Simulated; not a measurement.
Born–Oppenheimer molecular dynamics of CH6OS2Si (11 atoms, charge 0, multiplicity 1). It starts from a relaxed structure.

Computed with RKS PBE-D4/6-31G*.

| Property | Result |
| --- | --- |
| ensemble | NVT, Nosé–Hoover chain |
| time step | 0.25 fs |
| steps asked | 166 |
| set temperature | 300 K |
| thermostat | time constant 50 fs, chain length 5 |
| seed | 219023 |

First frame:

```xyz
11
Properties=species:S:1:pos:R:3
C -1.221 0.108 1.591
S 0.271 -0.814 1.012
Si 0.562 0.185 -0.864
O -0.493 -0.213 -2.100
S 2.561 -0.319 -1.507
H -2.101 -0.142 0.980
H -1.402 -0.206 2.629
H -1.047 1.195 1.569
H 0.304 1.645 -0.673
H -0.468 -1.156 -2.359
H 3.098 -0.339 -0.258
```

Task: What does the run give?

Result: All steps were run.

```
steps done                                               : 166
time covered                                             : 41.5 fs
mean temperature over the second half                    : 162 K
spread of the potential energy over the second half      : 6.0 meV per atom
mean potential energy of the second half above the start : 17.6 meV per atom
```

The conserved energy stayed within 0.049 meV per atom of its start (net change 0.024 meV per atom), so the integration is sound. The mean temperature of the second half is 46 % below the set value. A run of 0.042 ps of so small a system gives no equilibrium averages.

Task: What happens to the structure?

Result: The same pairs are bonded in the first frame and the last. Pairs count as bonded within 1.25 times the sum of covalent radii (0.12 Å more for H–H). The details hang on the random start.

Task: How do temperature and energy run in time?

Result: 
```tsv
time (fs)	T (K)	potential energy less start (eV)	conserved less start (meV/atom)
0.0	300	0.000	0.00
2.0	230	0.082	0.04
4.0	224	0.089	0.01
6.0	162	0.162	0.03
8.0	124	0.206	0.03
10.0	135	0.194	0.02
12.0	123	0.209	0.03
14.0	144	0.186	0.02
16.0	151	0.180	0.03
18.0	184	0.144	0.02
20.0	188	0.141	0.04
22.0	253	0.070	0.00
24.0	215	0.118	0.03
26.0	213	0.125	0.02
28.0	176	0.173	0.01
30.0	99	0.265	0.04
32.0	125	0.238	0.01
34.0	79	0.295	0.04
36.0	138	0.228	0.02
38.0	147	0.223	0.03
40.0	161	0.212	0.02
```

Time of the run: 6.3 min on 2 threads of Arm Neoverse N1, with other jobs on the host, peak memory 0.13 GiB.
